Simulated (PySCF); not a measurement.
Geometry:
```json
{"atom": "Ga1", "x (Å)": "0.014", "y (Å)": "-0.013", "z (Å)": "-1.529"}
{"atom": "N2", "x (Å)": "0.005", "y (Å)": "-0.022", "z (Å)": "0.637"}
{"atom": "C3", "x (Å)": "1.011", "y (Å)": "0.530", "z (Å)": "1.319"}
{"atom": "C4", "x (Å)": "1.018", "y (Å)": "0.592", "z (Å)": "2.709"}
{"atom": "C5", "x (Å)": "-0.062", "y (Å)": "0.057", "z (Å)": "3.406"}
{"atom": "C6", "x (Å)": "-1.108", "y (Å)": "-0.519", "z (Å)": "2.689"}
{"atom": "C7", "x (Å)": "-1.032", "y (Å)": "-0.537", "z (Å)": "1.300"}
{"atom": "H8", "x (Å)": "1.835", "y (Å)": "0.929", "z (Å)": "0.722"}
{"atom": "H9", "x (Å)": "1.860", "y (Å)": "1.052", "z (Å)": "3.229"}
{"atom": "H10", "x (Å)": "-0.088", "y (Å)": "0.088", "z (Å)": "4.498"}
{"atom": "H11", "x (Å)": "-1.973", "y (Å)": "-0.952", "z (Å)": "3.193"}
{"atom": "H12", "x (Å)": "-1.821", "y (Å)": "-0.981", "z (Å)": "0.688"}
{"atom": "C13", "x (Å)": "1.985", "y (Å)": "-0.027", "z (Å)": "-1.846"}
{"atom": "H14", "x (Å)": "2.499", "y (Å)": "-0.795", "z (Å)": "-1.244"}
{"atom": "H15", "x (Å)": "2.467", "y (Å)": "0.945", "z (Å)": "-1.649"}
{"atom": "H16", "x (Å)": "2.187", "y (Å)": "-0.268", "z (Å)": "-2.903"}
{"atom": "C17", "x (Å)": "-0.966", "y (Å)": "1.696", "z (Å)": "-1.834"}
{"atom": "H18", "x (Å)": "-1.075", "y (Å)": "1.890", "z (Å)": "-2.914"}
{"atom": "H19", "x (Å)": "-0.435", "y (Å)": "2.560", "z (Å)": "-1.401"}
{"atom": "H20", "x (Å)": "-1.981", "y (Å)": "1.672", "z (Å)": "-1.405"}
{"atom": "C21", "x (Å)": "-0.978", "y (Å)": "-1.713", "z (Å)": "-1.862"}
{"atom": "H22", "x (Å)": "-2.062", "y (Å)": "-1.622", "z (Å)": "-1.680"}
{"atom": "H23", "x (Å)": "-0.597", "y (Å)": "-2.547", "z (Å)": "-1.249"}
{"atom": "H24", "x (Å)": "-0.861", "y (Å)": "-2.015", "z (Å)": "-2.916"}
```

Geometry: PBE0-D3(BJ)/def2-SVP; GIAO shifts from PySCF 2.14, gas phase, non-relativistic, averaged over equivalent atoms.

At PBE/pcSseg-1 (pcSseg-2 on Ga) (286 basis functions, 120 s wall time on 1 thread of an Arm Neoverse V1, shared host):
```
                              atoms  δ (ppm)
                                Ga1    501.0
                                 N2    320.6
                              C3/C7    151.0
                                 C5    140.4
                              C4/C6    128.3
                        C13/C17/C21     -6.1
                             H8/H12     8.67
                                H10     7.71
                             H9/H11     7.35
H14/H15/H16/H18/H19/H20/H22/H23/H24    -0.30
```

References, each an isolated molecule treated in the same way: 71Ga (1747.17 ppm) vs [Ga(H2O)6]3+; NH3 for 15N (265.06 ppm); TMS for 13C (180.03 ppm), 1H (31.20 ppm).

**Question.** Predict the values at B3LYP/pcSseg-1 (pcSseg-2 on Ga) on the same geometry.

**Answer.** 
| atoms | δ at B3LYP/pcSseg-1 (pcSseg-2 on Ga) | change |
| --- | --- | --- |
| Ga1 | 506.0 | +5.0 |
| N2 | 324.6 | +4.0 |
| C3/C7 | 154.8 | +3.8 |
| C5 | 144.7 | +4.3 |
| C4/C6 | 130.3 | +2.0 |
| C13/C17/C21 | -6.9 | -0.8 |
| H8/H12 | 8.67 | +0.00 |
| H10 | 7.78 | +0.07 |
| H9/H11 | 7.36 | +0.01 |
| H14/H15/H16/H18/H19/H20/H22/H23/H24 | -0.34 | -0.04 |

δ = σ(ref) − σ, references computed at the same level: 71Ga (σref 1798.95) vs [Ga(H2O)6]3+; 15N (σref 263.54) vs NH3; TMS for 13C (σref 179.24) and 1H (σref 31.38).

The largest change is at Ga1 (Ga bonded to 3 C, N). Cost: 286 basis functions, 2.2 min wall time on 1 thread of an Arm Neoverse V1, shared host. The order of the carbon signals is the same at both levels.

Relativistic effects, spin–orbit coupling among them, are left out; they matter for Ga and for the light atoms bonded to it. Experimental scales use liquid or dissolved standards, which lie at an offset from isolated NH3 (liquid NH3: subtract about 20 ppm). Unscaled 15N shifts of sp2 nitrogen come out 20 to 40 ppm too high even then.
